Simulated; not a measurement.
Results of a calculation; reference values are marked as such.
Correlation energies from several functionals, in hartree. Species: Br2+ [Ar] 3d10 4s2 4p3; Rn79+ [He] 2s2 2p3; Yb+ [Xe] 4f14 6s1. Level of theory: non-relativistic Kohn-Sham, LDA (Slater exchange, Perdew-Wang correlation), spin-polarised, spherical densities, point nucleus (a radial shooting solver on a logarithmic mesh with Libxc functionals). Every spin shell is full or empty, so the densities are truly spherical. Functionals are evaluated on that one density, not self-consistently.

functional,Br2+,Rn79+,Yb+
PW92,-3.0373,-0.94938,-7.0709
Wigner,-1.6907,-0.30188,-3.7069
Chachiyo,-2.9917,-0.92455,-6.9900
LYP,-1.6043,-0.29720,-3.7089
P86,-1.8298,-0.66555,-4.6202
PW91,-1.7499,-0.32148,-4.4106
AM05,-2.8077,-0.85190,-6.6431
SCAN,-1.6151,-0.24313,-4.1697
B95,-1.9428,-0.44745,-5.0919

Cost: 3 timed runs behind this took 0.13 to 0.46 s of wall time each, on one thread (processor not recorded).
